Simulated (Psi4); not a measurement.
The Psi4 input:
```
memory 2 GB

molecule {
-1 2
  C     1.86908909   -0.27599836   -0.68761294
  O     1.07798847   -0.60316654    0.41237537
  C    -0.01183540    0.34650925    0.70298535
  O     0.06024219    1.51643286    0.21198255
  O    -1.24530684   -0.38149268    0.62135395
  C    -1.78788964   -0.45297271   -0.67634249
  H     1.71721028    0.78373111   -0.93425118
  H     2.92678385   -0.44249221   -0.44191098
  H     1.61292623   -0.88849507   -1.57068801
  H    -2.83692428   -0.75904479   -0.59427720
  H    -1.24878568   -1.18391595   -1.29919161
  H    -1.73078510    0.53079867   -1.15955538
}

set basis 6-31g**
set reference uhf

energy('mp2')
print_variables()
```

**Question.** What does this run give for the total energy, MP2 correlation energy, nuclear repulsion energy?

**Answer.** 
The total energy is -342.583033 Ha, the MP2 correlation energy is -0.9793 Eh and the nuclear repulsion energy is 249.4563 Eh.

A gas-phase anion may not be bound at this level; its values then depend on the basis.

These values belong to the state on which the SCF converged, which isn't shown to be the lowest.
